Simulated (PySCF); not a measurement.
**From a computed spectrum to the compound**

A species of 7 atoms with charge -1 has these harmonic modes (PBE0, small Gaussian bases with core potentials, PySCF 2.14.0):

```csv
cm⁻¹,km/mol,symmetry
37,47.0,a2''
41,13.4,e'
41,13.4,e'
108,0.0,e''
108,0.0,e''
119,29.0,a2''
120,0.0,a2'
162,2.6,e'
162,2.6,e'
251,0.0,a1'
264,111.0,e'
264,111.0,e'
2259,0.0,a1'
2259,7.0,e'
2259,7.0,e'
```

Problem. Which species is it, and in which structure?

Solution. [Eu(CN)3]− (singlet in the valence; each metal's 4f electrons, 7 of them, lie in its core potential, out of spins and levels):
```xyz
7

Eu    0.0000    0.0000    0.0000
C     2.6275    0.0000    0.0000
N     3.7969    0.0000    0.0000
C    -1.3138    2.2755    0.0000
N    -1.8984    3.2882    0.0000
C    -1.3137   -2.2755    0.0000
N    -1.8984   -3.2882    0.0000
```
Ideal gas at 298.15 K and 1 bar: S = 468.0 J/(mol K), Cp = 128.3 J/(mol K), H − H(0 K) = 31.1 kJ/mol (rigid rotor, harmonic modes, spin degeneracy alone, that of the 4f electrons in the core included; the modes under 60 cm⁻¹ make these uncertain). An lcecp potential fixes the number of 4f electrons, so in runs with it no electron can move into or out of that shell.
 Other answers can fit too; this one was computed.

Run time: the PySCF run behind this (7 atoms in its input) took 76 s of wall time on 2 threads of Arm Neoverse N1. The host was shared, so the time is rough.
